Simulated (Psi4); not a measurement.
The aim was a calculation of formaldehyde (CH2O), singlet, geometry from GFN2-xTB with Psi4 with HF/cc-pVTZ.

Here is a job for Psi4.
```
memory 2 GB

molecule mol {
0 1
O 
C  1 1.192081
H  2 1.103121 1 122.808875
H  2 1.103121 3 114.382251 1 180.000000
symmetry d2h
}

set {
  basis cc-pvtz
  reference rhf
}

energy('scf')
print_variables()
```

Output, abridged:

```
Molecule: geometry: Molecule is not complete, please use 'update_geometry'
                    once all variables are set.

Traceback (most recent call last):
  File "psi4", line 375, in <module>
  File "<string>", line 26, in <module>
  File "site-packages/psi4/driver/driver.py", line 446, in energy

RuntimeError:
Fatal Error: User specified point group (D2h) is not a subgroup of the highest detected point group (Cs(Z)). If this is because the symmetry increased, try to start the calculation again from the last geometry, after checking any symmetry-dependent input, such as DOCC.
The most recent 5 function calls were:

psi::PsiException::PsiException(std::__cxx11::basic_string<char, std::char_traits<char>, std::allocator<char> >, char const*, int)
psi::Molecule::update_geometry()

Printing out the relevant lines from the Psithon --> Python processed input file:
    symmetry d2h
    ""","mol")
    core.IO.set_default_namespace("mol")
    core.set_global_option("BASIS", "cc-pvtz")
    core.set_global_option("REFERENCE", "rhf")
--> energy('scf')
    print_variables()

!----------------------------------------------------------------------------------!
!                                                                                  !
! Fatal Error: User specified point group (D2h) is not a subgroup of the highest   !
!     detected point group (Cs(Z)). If this is because the symmetry increased, try !
!     to start the calculation again from the last geometry, after checking any    !
!     symmetry-dependent input, such as DOCC.                                      !
! The most recent 5 function calls were:                                           !
! psi::PsiException::PsiException(std::__cxx11::basic_string<char,                 !
!     std::char_traits<char>, std::allocator<char> >, char const*, int)            !
! psi::Molecule::update_geometry()                                                 !
!                                                                                  !
!----------------------------------------------------------------------------------!
```

**Question.** What went wrong, and how is it mended?

**Answer.** A point group was forced that the molecule lacks. The program stops before any SCF cycle: `Fatal Error: User specified point group (D2h) is not a subgroup of the highest`. Mend: drop the line.
```diff
 H  2 1.103121 3 114.382251 1 180.000000
-symmetry d2h
 }
```
The mended run converges to -113.91251 Eh.
